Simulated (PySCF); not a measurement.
One of the candidates below gave these computed data.

All candidates are C5H9NS.

- Triplet: lowest triplet excitation (Tamm–Dancoff): 2.10 eV [TDA CAM-B3LYP/def2-SVPD]
- UV, strongest line: among the 8 lowest singlet transitions: S3 at 5.57 eV (223 nm, f = 0.317) [TDDFT CAM-B3LYP/def2-SVPD]
- Polarisability: 87.3 au [CAM-B3LYP/def2-SVPD]
- Dipole: 3.40 D [CAM-B3LYP/def2-SVPD]
- UV, first state: lowest singlet excitation: 2.54 eV (487 nm, f = 0.000) [TDDFT CAM-B3LYP/def2-SVPD]
- Rotational structure: rotational constants A, B, C: 4.643, 1.390, 1.274 GHz [GFN2-xTB]

The electronic properties come from PySCF, for the isolated species, density fitting. Levels stand in brackets. Isolated species at its GFN2-xTB geometry (one conformer only).

Question: Which candidate is it?
A. `C=CC(=S)N(C)C`
B. `CC(=S)C1CNC1`
C. `CCSCCC#N`

Answer: B. It is `CC(=S)C1CNC1`. Numbering: `[CH3:1][C:2](=[S:3])[CH:4]1[CH2:5][NH:6][CH2:7]1`. Its formula, C5H9NS, gives 2 degrees of unsaturation: 1 ring and 1 π bond in the structure found. S1 is mainly HOMO→LUMO (weight 0.99); the largest Löwdin shares of the orbital it empties are 0.76 on the thiocarbonyl sulfur, 0.11 on the thiocarbonyl carbon, 0.04 on the methyl carbon and 0.04 on the four-membered-ring carbon, of the orbital it fills 0.40 on the thiocarbonyl sulfur, 0.39 on the thiocarbonyl carbon and 0.05 on the methyl carbon. The optimised geometry has point group C1 and is an asymmetric top.

The others, at the same levels:
- `C=CC(=S)N(C)C` fails: its computed lowest singlet excitation is 2.86 eV (433 nm, f = 0.001) (against 2.54 eV), lowest triplet excitation (Tamm–Dancoff) is 2.50 eV (against 2.10 eV) and strongest line among the 8 lowest singlet transitions is S4 at 5.82 eV (213 nm, f = 0.268) (against S3 at 5.57 eV).
- `CCSCCC#N` fails: its computed lowest singlet excitation is 5.50 eV (225 nm, f = 0.000) (against 2.54 eV), lowest triplet excitation (Tamm–Dancoff) is 5.08 eV (against 2.10 eV) and strongest line among the 8 lowest singlet transitions is S2 at 6.33 eV (196 nm, f = 0.033) (against S3 at 5.57 eV).

Each candidate is one conformer, not necessarily the lowest. Dipoles, sizes and rotational constants follow the conformer. The torsions of the flexible species, by atom-mapped SMILES:
- `[CH3:1][C:2](=[S:3])[CH:4]1[CH2:5][NH:6][CH2:7]1`: C1–C2–C4–C5 -62°
- `[CH2:1]=[CH:2][C:3](=[S:4])[N:5]([CH3:6])[CH3:7]`: C1–C2–C3–S4 -26°, C2–C3–N5–C6 172°
- `[CH3:1][CH2:2][S:3][CH2:4][CH2:5][C:6]#[N:7]`: C1–C2–S3–C4 68°, C2–S3–C4–C5 -102°, S3–C4–C5–C6 177°

Run times: 3 timed runs behind this (TDDFT CAM-B3LYP/def2-SVPD; inputs of 16 atoms) needed 45 s to 2 min of wall time each, on one thread of various Arm Neoverse and Intel Xeon processors. The hosts were shared with other jobs, which can slow a run.
